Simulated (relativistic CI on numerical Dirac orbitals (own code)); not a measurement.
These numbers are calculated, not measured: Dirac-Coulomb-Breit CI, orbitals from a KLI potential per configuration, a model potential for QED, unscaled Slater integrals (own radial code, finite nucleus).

Configuration list (outside the closed core [Ne]): 3s²3p⁶3d⁵, 3s²3p⁵3d⁶, 3s²3p⁴3d⁷, 3s3p⁶3d⁶, 3p⁶3d⁷, 3s²3p⁶3d⁴4s, 3s3p⁵3d⁷, 3s²3p⁶3d⁴4p, 3s²3p⁶3d⁴4d, 3s²3p⁴3d⁶4s, 3s²3p⁵3d⁵4s, 3s²3p⁶3d³4s², 3s²3p⁶3d⁴4f, 3s²3p⁴3d⁶4p, 3s²3p⁶3d³4s4p, 3s²3p⁵3d⁵4p, 3s²3p⁶3d³4s4d, 3s²3p⁵3d⁴4s², 3s²3p⁶3d³4p², 3s²3p⁶3d⁴5s, 3s3p⁵3d⁶4s, 3s²3p⁶3d⁴5d, 3s3p⁶3d⁵4s, 3s²3p⁶3d⁴5g, 3s²3p⁶3d³4d², 3p⁶3d⁵4s². Levels of other configurations are missing.

At this charge energies of transitions that change n are usually good to better than 1 %, and those within a shell (Δn = 0) to a few per cent.

Outline of the computed level scheme of Og XCVI. Lowest level of each configuration: 3s²3p⁶3d⁵ ²D5/2 at 0.00 eV; 3s²3p⁵3d⁶ ⁴G°11/2 at 1205.59 eV.

Some strong electric-dipole decays among the lowest 45 levels: 3s²3p⁵3d⁶ ²D°5/2 → 3s²3p⁶3d⁵ ²D5/2 (1.9e+13 s⁻¹); 3s²3p⁵3d⁶ ²P°3/2 → 3s²3p⁶3d⁵ ²D5/2 (1.5e+13 s⁻¹); 3s²3p⁵3d⁶ ²F°7/2 → 3s²3p⁶3d⁵ ²D5/2 (5.3e+12 s⁻¹); 3s²3p⁵3d⁶ ⁶D°9/2 → 3s²3p⁶3d⁵ ⁴G7/2 (2.2e+12 s⁻¹); 3s²3p⁵3d⁶ ⁴F°7/2 → 3s²3p⁶3d⁵ ⁴P5/2 (2.0e+12 s⁻¹); 3s²3p⁵3d⁶ ⁴D°7/2 → 3s²3p⁶3d⁵ ²D5/2 (1.8e+12 s⁻¹); 3s²3p⁵3d⁶ ⁴P°5/2 → 3s²3p⁶3d⁵ ⁴D3/2 (6.2e+11 s⁻¹); 3s²3p⁵3d⁶ ²F°7/2 → 3s²3p⁶3d⁵ ⁴P5/2 (5.9e+11 s⁻¹).

LS names give the leading component of a level, which can be under half, so a name can repeat, a term be missing and a line seem to break the LS rules.

The run behind this took 15 s of wall time on one thread (processor not recorded).
